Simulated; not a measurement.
The same ligand exchange along the group B, Al, Ga, In.

Program: an electronic-structure code. Geometries: PBE0-D4/def2-TZVP. ΔE: electronic, gas phase. CCSD(T)/CBS adds triple-zeta CCSD(T) − MP2 to the extrapolated MP2 energy (def2 sets, frozen cores). This one scheme is used for every species. Elements past krypton have def2 core potentials. For Br, Ga, In outer-core shells are correlated without core-valence functions, which leaves a few kJ/mol of doubt a bond. Scalar relativity is left out up to krypton. One conformer a species, not always the lowest.

Problem. Order these by ΔE at CCSD(T)/CBS, lowest first. (Estimate.)
A. `[F][Ga]([F])[Br]` + CH₃OH → `C[O][Ga]([F])[F]` + HBr
B. `FB(F)Br` + CH₃OH → `COB(F)F` + HBr
C. `[F][Al]([F])[Br]` + CH₃OH → `C[O][Al]([F])[F]` + HBr
D. `[F][In]([F])[Br]` + CH₃OH → `C[O][In]([F])[F]` + HBr

Solution. B (-16.4 kcal/mol), C (+6.1 kcal/mol), A (+16.6 kcal/mol), D (+26.4 kcal/mol).

Largest T1 diagnostic: 0.017, for `C[O][In]([F])[F]`.

Wall times of runs on species here: PBE0-D4/def2-TZVP vibrational analysis (10 runs), 3.5 s to 5.2 min each. They ran on 2 to 4 threads of AMD EPYC 7R13 or Arm Neoverse N1 (where recorded). Some shared hosts; development build.
